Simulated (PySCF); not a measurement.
**Working with the constants of AtO**

B3LYP constants of AtO, ²Π (doublet), unpaired electrons π ↑ (At def2-SVPD with ECP60, O def2-SVPD; scalar-relativistic core potentials (PySCF 2.14); masses 209.9871 and 15.9949 u):

```
ωe              : 599.9 cm⁻¹
ωexe            : 3.34 cm⁻¹
Be              : 0.27268 cm⁻¹
αe              : 0.00187 cm⁻¹
D (centrifugal) : 2.25e-07 cm⁻¹
De to At + O    : 2.16 eV
```

Task: Give the vibrational terms G(v) and spacings up to v = 6.

Result: G(v) = ωe(v+½) − ωexe(v+½)².

| v | G(v) (cm⁻¹) | G(v) − G(v−1) | Bv (cm⁻¹) |
| --- | --- | --- | --- |
| 0 | 299.1 |  | 0.2717 |
| 1 | 892.3 | 593.2 | 0.2699 |
| 2 | 1478.9 | 586.5 | 0.2680 |
| 3 | 2058.7 | 579.9 | 0.2661 |
| 4 | 2631.9 | 573.2 | 0.2643 |
| 5 | 3198.4 | 566.5 | 0.2624 |
| 6 | 3758.2 | 559.8 | 0.2605 |

Task: How well does the Morse estimate ωe²/(4ωexe) reproduce De, and what is D0?

Result: It gives 3.34 eV, 155 % of the computed De. D0 = De − G(0) = 2.16 − 0.04 = 2.12 eV.

Spin–orbit coupling is left out, which matters for elements this heavy, above all for dissociation energies. The state is the lowest determinant that a PBE0 search found; another state may lie lower at other levels.
